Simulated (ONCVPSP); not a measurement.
Configuration tests for protactinium (Pa) (ONCV)

protactinium, optimised norm-conserving Vanderbilt (ONCV), made with ONCVPSP 4.0.1 (PBE, scalar-relativistic). Core [Xe] 4f14 5d10, reference 5f2 6s2 6p6 6d1 7s1.5 7p0.5. Waves: 6s+7s: rc 2.25 bohr, ncon 4, nbas 7, qcut 4.1 1/bohr, 3 projectors, debl 0.8 Ha; 6p+7p: rc 2.80 bohr, ncon 5, nbas 8, qcut 5 1/bohr, 2 projectors; 6d: rc 4.00 bohr, ncon 4, nbas 8, qcut 4.5 1/bohr, 1 projector; 5f: rc 1.90 bohr, ncon 4, nbas 9, qcut 8.9 1/bohr, local. Local part: the f channel. Core correction: Teter function, fcfact 5.25, rcfact 1.65.

Energies are relative to the spin-unpolarised reference configuration 5f2 6s2 6p6 6d1 7s1.5 7p0.5; without spin polarisation the order of configurations can differ from experiment. Not all tests gave a result: 1 of 4 tests not solved or not reliable.

```
  valence configuration  charge  ΔE all-electron (eV)  error AE − PS (meV)
5f2 6s2 6p6 6d1 7s2 7p0       0                -1.521                 -0.3
5f2 6s2 6p6 6d1 7s1 7p0      +1                 5.067                 -4.3
5f2 6s2 6p6 6d1 7s0 7p0      +2                16.892                  -32
```

Levels in the configuration 5f2 6s2 6p6 6d1 7s2 7p0:

```
level  all-electron (eV)  pseudo (eV)
   5f             -2.349       -2.348
   6s            -45.674      -45.675
   6p            -22.399      -22.406
   6d             -2.366       -2.366
   7s             -4.162       -4.159
```

Note: ghosts flagged at negative energy: s at -246.5 eV; GHOST(+) flagged for d at 19.0 eV, p at 29.7 eV, s at 104.7 eV. A true bound ghost makes a file unfit for plane-wave use.

Timing: the ONCVPSP run behind this took 5.6 s of wall time on one thread (processor not recorded).
